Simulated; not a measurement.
Species: neutral livermorium. Configuration: [Rn] 5f14 6d10 7s2 7p4 (a chosen configuration; the ground configuration is not known). All-electron calculation, Dirac Kohn-Sham, BLYP, spin-unpolarised, spherical densities, finite nucleus; open shells fill j = l - 1/2 first; Fermi nuclear charge, rms radius 6.12 fm. Program: a radial shooting solver on a logarithmic mesh with Libxc functionals.

Radial electron density D(r) = 4 pi r^2 rho(r):

```
   r/bohr * D(r) (the largest magnitude, 240, reaches the edge; | marks zero)
 0.001349 |                           *
 0.001583 |                              *
 0.001858 |                                  *
 0.002198 |                                      *
 0.002579 |                                          *
 0.003027 |                                             *
 0.003552 |                                               *
 0.004202 |                                                 *
 0.004931 |                                                  *
 0.005787 |                                                 *
 0.006791 |                                                *
 0.008033 |                                             *
 0.009427 |                                           *
  0.01106 |                                         *
  0.01298 |                                        *
  0.01536 |                                          *
  0.01802 |                                             *
  0.02115 |                                                 *
  0.02482 |                                                    *
  0.02936 |                                                     *
  0.03445 |                                                   *
  0.04043 |                                                *
  0.04744 |                                             *
  0.05612 |                                             *
  0.06586 |                                                 *
  0.07729 |                                                      *
   0.0907 |                                                      *
   0.1073 |                                                *
   0.1259 |                                         *
   0.1478 |                                      *
   0.1734 |                                         *
   0.2051 |                                           *
   0.2407 |                                      *
   0.2825 |                           *
   0.3315 |                    *
   0.3921 |                  *
   0.4601 |                  *
     0.54 |                 *
   0.6337 |             *
   0.7496 |         *
   0.8797 |      *
    1.032 |     *
    1.211 |   *
    1.433 |  *
    1.682 | *
    1.973 |*
    2.316 |*
     2.74 |*
    3.215 *
    3.773 *
    4.427 *
    5.237 *
    6.146 *
    7.212 *
    8.464 *
    10.01 *
    11.75 *
```

D(r) has 5 maxima, at r = 0.00497, 0.0287, 0.0844, 0.199, 0.456 bohr, and minima at 0.0128, 0.0506, 0.145, 0.389 bohr, inside which lie 2.33, 10.43, 30.32, 63.83 electrons.

Time and hardware: the calculation behind this took 0.22 s (wall time) on one thread (processor not recorded).
